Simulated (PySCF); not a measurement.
H₆B₂, singlet, at a GFN2-xTB geometry; CAMB3LYP/def2-SVPD (PySCF).

PySCF was given this input:
```python
from pyscf import gto, scf, dft

mol = gto.M(
    atom='''
B     0.904057    0.000133   -0.001285
B    -0.904057   -0.000133    0.001285
H    -0.000154    0.950460   -0.009946
H     1.511595    0.010746    1.003479
H     1.508740   -0.010300   -1.007772
H     0.000154   -0.950460    0.009946
H    -1.508740    0.010300    1.007772
H    -1.511595   -0.010746   -1.003479
''',
    basis='def2-svpd',
    charge=0,
    spin=0,
    verbose=4,
)

mf = dft.RKS(mol)
mf.xc = 'camb3lyp'
mf.grids.atom_grid = (99, 590)
mf.grids.prune = None
mf.kernel()
```

It wrote (shortened):

```
PySCF version 2.14.0

[INPUT] verbose = 4
[INPUT] num. atoms = 8
[INPUT] num. electrons = 16
[INPUT] charge = 0
[INPUT] spin (= nelec alpha-beta = 2S) = 0
[INPUT] symmetry False subgroup None
[INPUT] Mole.unit = angstrom
[INPUT] Symbol           X                Y                Z      unit          X                Y                Z       unit  Magmom
[INPUT]  1 B      0.904057000000   0.000133000000  -0.001285000000 AA    1.708420130996   0.000251333575  -0.002428298070 Bohr   0.0
[INPUT]  2 B     -0.904057000000  -0.000133000000   0.001285000000 AA   -1.708420130996  -0.000251333575   0.002428298070 Bohr   0.0
[INPUT]  3 H     -0.000154000000   0.950460000000  -0.009946000000 AA   -0.000291017823   1.796109092354  -0.018795216035 Bohr   0.0
[INPUT]  4 H      1.511595000000   0.010746000000   1.003479000000 AA    2.856500561262   0.020306996935   1.896300481752 Bohr   0.0
[INPUT]  5 H      1.508740000000  -0.010300000000  -1.007772000000 AA    2.851105393176  -0.019464179083  -1.904413076005 Bohr   0.0
[INPUT]  6 H      0.000154000000  -0.950460000000   0.009946000000 AA    0.000291017823  -1.796109092354   0.018795216035 Bohr   0.0
[INPUT]  7 H     -1.508740000000   0.010300000000   1.007772000000 AA   -2.851105393176   0.019464179083   1.904413076005 Bohr   0.0
[INPUT]  8 H     -1.511595000000  -0.010746000000  -1.003479000000 AA   -2.856500561262  -0.020306996935  -1.896300481752 Bohr   0.0

nuclear repulsion = 31.9582293185358
number of shells = 40
number of NR pGTOs = 120
number of NR cGTOs = 88
basis = def2-svpd
ecp = {}

******** <class 'pyscf.dft.rks.RKS'> ********
method = RKS
initial guess = minao
damping factor = 0
level_shift factor = 0
DIIS = <class 'pyscf.scf.diis.CDIIS'>
diis_start_cycle = 1
diis_space = 8
diis_damp = 0
SCF conv_tol = 1e-09
SCF conv_tol_grad = None
SCF max_cycles = 50
direct_scf = True
direct_scf_tol = 1e-13
XC library pyscf.dft.libxc version 7.1.2
    S. Lehtola, C. Steigemann, M. J. T. Oliveira, and M. A. L. Marques,  SoftwareX 7, 1–5 (2018)
XC functionals = camb3lyp
    T. Yanai, D. P. Tew, and N. C. Handy,  Chem. Phys. Lett. 393, 51 (2004)
radial grids:
    Treutler-Ahlrichs [JCP 102, 346 (1995); DOI:10.1063/1.469408] (M4) radial grids

becke partition: Becke, JCP 88, 2547 (1988); DOI:10.1063/1.454033
pruning grids: None
grids dens level: 3
symmetrized grids: False
atomic radii adjust function: <function treutler_atomic_radii_adjust>
User specified grid scheme (99, 590)
small_rho_cutoff = 0
Set gradient conv threshold to 3.16228e-05
Initial guess from minao.
tot grids = 467280
init E= -53.178160597416
  HOMO = -0.369601360712033  LUMO = -0.0639901786506059  gap/eV = 8.31610
cycle= 1 E= -53.1783015609731  delta_E= -0.000141  |g|= 0.141  |ddm|= 4.51
  HOMO = -0.389167795971603  LUMO = 0.00142029440296687  gap/eV = 10.62844
cycle= 2 E= -53.186572716294  delta_E= -0.00827  |g|= 0.0259  |ddm|= 0.793
  HOMO = -0.396583675094126  LUMO = 0.00138206824650577  gap/eV = 10.82920
cycle= 3 E= -53.1868760918863  delta_E= -0.000303  |g|= 0.0061  |ddm|= 0.155
  HOMO = -0.39616220983633  LUMO = 0.00117695132429407  gap/eV = 10.81215
cycle= 4 E= -53.1868922943864  delta_E= -1.62e-05  |g|= 0.00098  |ddm|= 0.0406
  HOMO = -0.395876140665154  LUMO = 0.00143885487417172  gap/eV = 10.81149
cycle= 5 E= -53.1868926599814  delta_E= -3.66e-07  |g|= 0.000281  |ddm|= 0.00606
  HOMO = -0.395948045115639  LUMO = 0.0013577374755962  gap/eV = 10.81124
cycle= 6 E= -53.186892692634  delta_E= -3.27e-08  |g|= 3.01e-05  |ddm|= 0.00128
  HOMO = -0.395946432118437  LUMO = 0.00136524514585012  gap/eV = 10.81140
cycle= 7 E= -53.1868926930759  delta_E= -4.42e-10  |g|= 2.05e-06  |ddm|= 0.000248
  HOMO = -0.395946359635064  LUMO = 0.00136523639221364  gap/eV = 10.81140
Extra cycle  E= -53.1868926930794  delta_E= -3.51e-12  |g|= 4.52e-07  |ddm|= 2.87e-05
converged SCF energy = -53.1868926930794
```
